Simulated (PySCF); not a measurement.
Point groups of optimised structures. The calculation used PBE0/pcSseg-1 in PySCF (dipole) on a GFN2-xTB geometry, gas phase. The symmetry is that of the one conformer found, every atom within 0.08 Å of its image; none is proved a minimum here.

Question: Point group, rotor type and polarity of `[CH3:1][SiH2:2][C:3]#[C:4][c:5]1[n:6][cH:7][nH:8][c:9]1[F:10]`?

Answer: Cs; near-prolate asymmetric top; symmetry number 1; 2 operations, which sort the 17 atoms into 15 sets; dipole 3.64 D, in the ab plane, which is the mirror; heavy atoms equivalent by symmetry: none.

Question: What symmetry has `[CH3:1][C@H:2]([F:3])/[C:4]([C:5]#[N:6])=[C:7](\[SiH3:8])[C:9]#[N:10]` with C1–C2–C4–C5 -79°?

Answer: C1; asymmetric top; symmetry number 1; this conformer is chiral (no improper operation); dipole 5.57 D.

Question: What symmetry has `FCC#Cc1cncn1[SiH3]`?

Answer: C1; asymmetric top; symmetry number 1; this conformer is chiral (no improper operation); dipole 2.51 D; A, B, C = 1999, 618.1, 485.6 MHz.

Time and hardware: 3 timed runs behind this (PBE0/pcSseg-1 NMR shielding; inputs of 17 atoms) needed 71 to 76 s of wall time each, on one thread of Arm Neoverse N1. The hosts were shared with other jobs.
